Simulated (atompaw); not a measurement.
**Building the PAW (atompaw) potential for lithium (PBE, scalar-relativistic).**

Input for atompaw 4.2.0.5:

```
Li 3
GGA-PBE scalarrelativistic loggrid 1500 logderivrange -2 5 176
2 2 0 0 0 0
2 0 1
2 1 0
0 0 0
c
v
v
2
3.00 2.80 2.30 1.55
y
0.35
n
y
1.55
n
y
0.4
n
custom polynom gramschmidtortho besselshape
bessel
3.00
3.00
3.00
3.00
3.00
PWSCFOUT
UPFDX 0.0125d0 UPFXMIN -7.d0 UPFZMESH 3.d0
END
```

Command:

```bash
atompaw < Li.input > Li.log
```

Resulting log (summary file):

```
Completed calculations for Li (AE)

 Exchange-correlation type: GGA, Perdew-Burke-Ernzerhof

 Radial integration grid is logarithmic
 r0 =   2.3230853E-03 h =   6.9692560E-03   n =      1500 rmax =   8.0000000E+01

 Scalar relativistic calculation

 AEatom converged in  20 iterations
   nz     =   3.00
   delta  =       3.632946259301E-17

 All Electron Orbital energies:
  n  l      occupancy      energy
  1  0      2.0000000E+00 -3.8112491E+00
  2  0      1.0000000E+00 -2.1124894E-01
  2  1      0.0000000E+00 -8.0103356E-02

 Total energy
   Total                    :      -14.90439578696278

 ---
 Completed calculations for Li (SC)

 Exchange-correlation type: GGA, Perdew-Burke-Ernzerhof

 Radial integration grid is logarithmic
 r0 =   2.3230853E-03 h =   6.9692560E-03   n =      1500 rmax =   8.0000000E+01

 Scalar relativistic calculation

 SCatom converged in   1 iterations
   nz     =   3.00
   delta  =       1.873899400121E-19

 Valence Electron Orbital energies:
  n  l      occupancy      energy
   2  0      1.0000000E+00 -2.1124894E-01
   2  1      0.0000000E+00 -8.0103356E-02

 Total energy
   Total                    :      -14.90439578696091
   Valence                  :       -3.69947760279468

 PAW parameters:
       lmax =            2
         rc =    3.0004496019213001
        irc =         1029
   rc_shape =    2.7983045030967850
    rc_vloc =    2.3018096740638101
    rc_core =    1.5572716862894049
   Vloc: truncated form - Vps(r)=A.sin(qr)/r for r<rc
   Projector type: polynomial pseudization + Gram-Schmidt ortho.
   Bessel compensation charge shape zeroed at   2.7983E+00

 Number of basis functions     5
 No.   n  nodes  l      Energy         Cp coeff         Occ
  1    2    1    0   -0.2112489E+00  0.1000000E+01  0.1000000E+01
  2  999    2    0    0.3500000E+00  0.2666562E-02  0.0000000E+00
  3    2    0    1   -0.8010336E-01  0.1000000E+01  0.0000000E+00
  4  999    1    1    0.1550000E+01 -0.8702284E-01  0.0000000E+00
  5  999    0    2    0.4000000E+00  0.1000000E+01  0.0000000E+00

 Eigenvalues of overlap operator (in the basis of projectors):
    1        2.66849053E-02
    2        2.17929145E-01
    3        3.59934962E+00
    4        4.51409074E+00
    5        2.00349705E+01

 Orbital leakage outside PAW augmentation regions
   orb  is_core?  %out_of_sphere
   1 0    T           0.01
   2 0    F          67.18
   2 1    F          79.62

 Summary of PAW energies
   Total valence energy     :     -3.69947783655155
   Smooth energy            :      0.03830218968442
   One center               :     -3.73778002623597
   Smooth kinetic           :      0.13624078397086
   Vloc energy              :      0.02720748376985
   Smooth exch-corr         :     -0.40756215733463
   One-center xc            :     -3.16645138722154
```

The run took about 0.62 s on one core of a shared server CPU.
